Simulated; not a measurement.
The rhenium ion Re4+, configuration [Kr] 4d10 4f14 5s1 5p6 5d4 (not the ground configuration). All-electron calculation, scalar-relativistic Kohn-Sham, PBEsol, spin-polarised, spherical densities, finite nucleus; open shells are filled with parallel spins first (spin-orbit coupling, left out, can overturn this in heavy ions); Fermi nuclear charge, rms radius 5.3698 fm. Program: a radial shooting solver on a logarithmic mesh with Libxc functionals.

Radial electron density D(r) = 4 pi r^2 rho(r):

```
   r/bohr * D(r) (the largest magnitude, 139, reaches the edge; | marks zero)
 0.001021 |  *
 0.001362 |    *
 0.001802 |       *
 0.002403 |          *
 0.003205 |               *
  0.00424 |                     *
 0.005656 |                            *
 0.007483 |                                  *
 0.009981 |                                       *
  0.01321 |                                        *
  0.01761 |                                     *
   0.0233 |                                   *
  0.03108 |                                       *
  0.04146 |                                                *
  0.05485 |                                                      *
  0.07316 |                                                 *
   0.0968 |                                         *
   0.1291 |                                              *
   0.1708 |                                                *
   0.2278 |                                 *
   0.3015 |                         *
   0.4021 |                              *
   0.5363 |                       *
   0.7096 |           *
   0.9464 |      *
    1.252 |    *
     1.67 | *
     2.21 |*
    2.947 *
      3.9 *
    5.201 *
```

D(r) has 4 maxima, at r = 0.0122, 0.0557, 0.155, 0.409 bohr, and minima at 0.0235, 0.0999, 0.290 bohr, inside which lie 1.90, 11.04, 29.95 electrons.

Cost: the run behind this took 0.25 s (wall time) on one thread (processor not recorded).
